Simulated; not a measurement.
Results of a calculation; reference values are marked as such.
Species: the gold ion Au4+. Configuration: [Xe] 4f14 5d7. Level of theory: scalar-relativistic Kohn-Sham, LDA (Slater exchange, Perdew-Wang correlation), spin-unpolarised, spherical densities, finite nucleus; Fermi nuclear charge, rms radius 5.4371 fm (a radial shooting solver on a logarithmic mesh with Libxc functionals).

Local quantities along the radius. ELF = 1/(1 + alpha^2) is the electron localisation function; alpha = (tau - tau_W)/tau_unif compares the Pauli kinetic energy density with that of the uniform gas; 4 pi r^2 rho is in e/bohr; s = |grad rho|/(2 (3 pi^2)^(1/3) rho^(4/3)) is the reduced gradient. tau is taken from the large components.

r (bohr)    ELF    alpha  4 pi r^2 rho       s
0.001343  0.999  0.02488         15.89  0.7828
0.001806  0.999  0.02809         23.95  0.6990
0.002448  0.999  0.03342         35.53  0.6414
0.003291  0.998  0.04204         50.38  0.6094
0.004424  0.997  0.05706         68.22  0.5992
0.005996  0.993  0.08630         87.39  0.6113
0.008062  0.979   0.1456         102.7  0.6449
0.01093   0.924   0.2858         109.5  0.6963
0.01469   0.730   0.6085         105.6  0.7305
0.01991   0.413    1.193         97.79  0.6478
0.02677   0.348    1.370         101.9  0.4105
0.03628   0.573   0.8637         125.8  0.2804
0.04877   0.739   0.5938         147.2  0.3520
0.0661    0.617   0.7886         136.8  0.4716
0.08887   0.354    1.352         115.7  0.3815
0.1204    0.535   0.9321         128.7  0.2095
0.1619    0.716   0.6302         132.9  0.3561
0.2177    0.408    1.206         89.99  0.4971
0.295     0.390    1.252         78.26  0.1730
0.3967    0.710   0.6386         88.44  0.2762
0.5376    0.561   0.8839         56.00  0.5317
0.7228    0.322    1.451         28.13  0.5091
0.9796    0.592   0.8304         19.93  0.4348
1.317     0.616   0.7903         11.70  0.6927
1.785     0.323    1.446         4.120   1.216
2.4       0.074    3.548        0.8662   2.466
3.252     0.005    14.19       0.07903   6.851
4.373     0.000    116.0      0.002472   27.27

On this mesh the ELF has minima near r = 0.023, 0.089, 0.25, 0.72 bohr, which separate the shells, and maxima near 0.049 (0.74), 0.16 (0.72), 0.40 (0.71), 1.1 (0.66).

Run time: the run behind this took 0.19 s on one thread (processor not recorded).
